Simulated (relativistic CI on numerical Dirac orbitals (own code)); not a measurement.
# Radial parameters of Cf⁸¹⁺

Computed by Dirac-Coulomb-Breit CI, KLI orbitals optimised for each configuration, model QED (radiative potential, 1s self-energy scaled to tabulated hydrogen-like ionisation energies), unscaled Slater integrals (own radial code, finite nucleus).

Slater integrals F^k, G^k are unscaled and averaged over j, outside the closed core [Ne]; ζ comes from projecting the Hamiltonian with its Breit term on Σ l·s of the shell.

- 3s²3p⁵: ζ(3p) = 7.617e+06 cm⁻¹; <r>(3p) = 0.1282, <r^2>(3p) = 0.01922 (bohr units).
- 3s²3p⁴3d: F^2(3p,3p) = 743540, ζ(3p) = 7.6157e+06, F^2(3p,3d) = 758300, G^1(3p,3d) = 793550, G^3(3p,3d) = 532140, ζ(3d) = 931960 cm⁻¹; <r>(3p) = 0.1283, <r^2>(3p) = 0.01924, <r>(3d) = 0.1163, <r^2>(3d) = 0.01563 (bohr units).
- 3s3p⁵3d: G^1(3s,3p) = 966750, ζ(3p) = 7.6169e+06, G^2(3s,3d) = 648920, F^2(3p,3d) = 758150, G^1(3p,3d) = 793440, G^3(3p,3d) = 532040, ζ(3d) = 935220 cm⁻¹; <r>(3s) = 0.1263, <r^2>(3s) = 0.01839, <r>(3p) = 0.1283, <r^2>(3p) = 0.01924, <r>(3d) = 0.1164, <r^2>(3d) = 0.01564 (bohr units).

Averages of the first 10 configurations, taken without configuration mixing, which lowers the lowest level and can move excited configurations by several eV; other configurations of the list can lie among them:

| Configuration | Parity | States | Average energy above the lowest level (eV) |
| --- | --- | --- | --- |
| 3s²3p⁵ | odd | 6 | 474.0 |
| 3s²3p⁴3d | even | 150 | 1478.2 |
| 3s3p⁶ | even | 2 | 1760.1 |
| 3s3p⁵3d | odd | 120 | 2749.6 |
| 3s3p⁴3d² | even | 1350 | 3751.7 |
| 3p⁶3d | even | 10 | 4054.9 |
| 3s²3p³3d4p | even | 1200 | 6977.7 |
| 3s²3p⁴4s | even | 30 | 5472.2 |
| 3s3p⁴3d4s | even | 600 | 7737.2 |
| 3s²3p⁴4p | odd | 90 | 5974.6 |

Time and hardware: the calculation behind this took 0.86 s of wall time on one thread of Intel Xeon 6975P-C (Granite Rapids). The host was shared with other jobs.
